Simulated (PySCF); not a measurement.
## Two-component Hartree-Fock for At⁵⁰⁺ (astatine, charge +50)

Start: [Ar] 3d10 4s2 4p5; 4p1/2 filled at m_j = -1/2, +1/2; 4p3/2 filled at m_j = -1/2, +1/2, +3/2. Calculated with PySCF 2.14 in an uncontracted even-tempered set (16 s from 7.4 bohr⁻², ratio 2.8; 14 p from 9.6 bohr⁻², ratio 2.8; 8 d from 17 bohr⁻², ratio 2.8; 4 f from 44 bohr⁻², ratio 3): generalised Hartree-Fock with the X2C-1e Hamiltonian and a Gaussian nucleus; one run each with spin-orbit coupling (SO) switched off, then screened by Boettger's factors.

| spinor shell | electrons | ε, spin-free (eV) | ε, screened SO (eV) | weight of nominal j (screened SO) | rms radius, screened SO (bohr) |
| --- | --- | --- | --- | --- | --- |
| 1s1/2 | 2 | -98960.6 | -98909.7 | 1.000 | 0.0172 |
| 2s1/2 | 2 | -20276.0 | -20258.6 | 1.000 | 0.0694 |
| 2p1/2 | 2 | -17670.8 | -19565.5 | 1.000 | 0.0585 |
| 2p3/2 | 4 | -17670.8 | -16954.5 | 1.000 | 0.0671 |
| 3s1/2 | 2 | -6913.9 | -6907.0 | 1.000 | 0.175 |
| 3p1/2 | 2 | -6156.7 | -6602.9 | 1.000 | 0.166 |
| 3p3/2 | 4 | -6156.7 | -5981.7 | 1.000 | 0.183 |
| 3d3/2 | 4 | -5429.7 | -5504.3 | 1.000 | 0.159 |
| 3d5/2 | 6 | -5429.7 | -5373.4 | 1.000 | 0.163 |
| 4s1/2 | 2 | -3230.4 | -3227.9 | 1.000 | 0.367 |
| 4p1/2 | 2 | -2957.1 | -3099.7 | 1.000 | 0.358 |
| 4p3/2 | 3 | -2957.1 | -2900.7 | 1.000 | 0.381 |

```
   quantity     spin-free   screened SO
E (hartree)  -21016.73994  -21067.64894
        M_J           3/2           3/2
       ⟨J²⟩         3.751         3.751
       ⟨L²⟩         2.000         2.129
       ⟨S²⟩         0.750         0.879
```

Each row is a mean over spinors that exchange with the open shell spreads, by up to 15.112 eV (4s1/2).

Breit and QED terms are absent; they matter most for the inner s and p1/2 levels.

Densities and radii are taken from the X2C orbitals without a picture-change correction, which distorts them close to the nucleus.

Without spin-orbit coupling the j labels of p, d and f shells carry no meaning; the spin-free column gives the mean over the occupied spinors of each nl shell.

Timing: two timed runs behind this took 4.8 s of wall time each, on one thread of AMD EPYC 9R45. The hosts were shared with other jobs. Work shared with other runs, such as the integrals, isn't counted.
